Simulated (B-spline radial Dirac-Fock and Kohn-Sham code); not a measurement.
**Po 4f5/2: cross section and angular parameters**

System: atomic polonium, configuration [Xe] 4f14 5d10 6s2 6p4; threshold 184.0 eV (tabulated edge). Model: Dirac-Hartree-Slater photoionisation with a Latter tail; cross sections with all multipoles, angular parameters from the dipole term and its interference with E2. Program: a B-spline atomic structure program.

```
hν (eV)  σ (kb)      β       γ       δ
    200     126  0.575  -0.053  -0.014
    291    1110  0.560   0.001   0.006
    300    1260  0.479  -0.002   0.007
    318    1510  0.374  -0.006   0.008
    369    1890  0.291  -0.012   0.010
    415    1930  0.319  -0.015   0.012
    486    1750  0.408  -0.018   0.016
    600    1330  0.555  -0.017   0.022
    647    1180  0.607  -0.015   0.025
    700    1020  0.660  -0.011   0.028
    791     793  0.738  -0.002   0.034
   1000     462  0.866   0.029   0.046
   1130     339  0.921   0.055   0.053
   1360     205  0.987   0.111   0.065
   1400       ?      ?       ?       ?
   2170    50.2  1.067   0.341   0.104
   2240    45.3  1.069   0.361   0.107
   2450    33.7  1.069   0.421   0.116
   2460    33.3  1.069   0.424   0.117
   3690    8.20  1.029   0.739   0.169
   4000    6.13  1.014   0.808   0.182
   4260    4.87  1.001   0.863   0.192
   6180    1.19  0.905   1.192   0.268
 9251.7   0.236  0.782   1.544   0.384
  12000  0.0799  0.700   1.754   0.480
```

Task: Give the values at 1400 eV.

Result: σ = 189 kb, β = 0.996, γ = 0.121, δ = 0.067.

Values without a named source are computed, but for edge energies of neutral atoms, which are taken from tables.
